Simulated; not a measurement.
C2H6BGaO, SMILES `B[CH2][Ga]1[CH2][O]1`. Charge 0, multiplicity 1.

Cartesian coordinates in Å:
```
B -1.281 -0.117 -0.863
C -0.309 0.995 -1.255
Ga 1.154 0.757 0.114
C 1.088 -0.796 1.648
O -0.010 -1.071 1.087
H -2.178 0.110 -0.105
H -1.200 -1.193 -1.380
H -0.611 2.033 -1.089
H 0.239 0.901 -2.197
H 1.116 -0.226 2.591
H 1.992 -1.394 1.449
```

Question: What are the harmonic wavenumbers in cm⁻¹ at PBE0-D4/def2-TZVP (finite differences of forces, unscaled)? (An estimate is asked.)

Answer: the program gave: 46, 61, 127, 130, 246, 371, 461, 499, 652, 663, 829, 878, 982, 1001, 1063, 1064, 1203, 1238, 1409, 1423, 1575, 2575, 2656, 2955, 3020, 3063, 3124.

Question: Is this a minimum?

Answer: Yes, all 27 modes are real.

Question: Give the ideal-gas thermochemistry at 298.15 K and 1 bar (rigid rotor, harmonic oscillator; point group Cs, symmetry number 1).

Answer: Zero-point energy 199.3 kJ/mol; H(298) − E = 222.1 kJ/mol; entropy 369.6 J/(mol·K), of which translation 169.2, rotation 112.2, vibration 88.2; G(298) − E = 111.9 kJ/mol. Modes under 100 cm⁻¹ are hindered rotations or soft bends, so the harmonic entropy is rough.

Wall-clock times of runs on this molecule (11 atoms): PBE0-D4/def2-TZVP relaxation, 33 s; PBE0-D4/def2-TZVP vibrational analysis, 1.7 min. They ran on 4 threads of Intel Xeon 6975P-C. The hosts were shared, so the times are rough. The program was a development build.
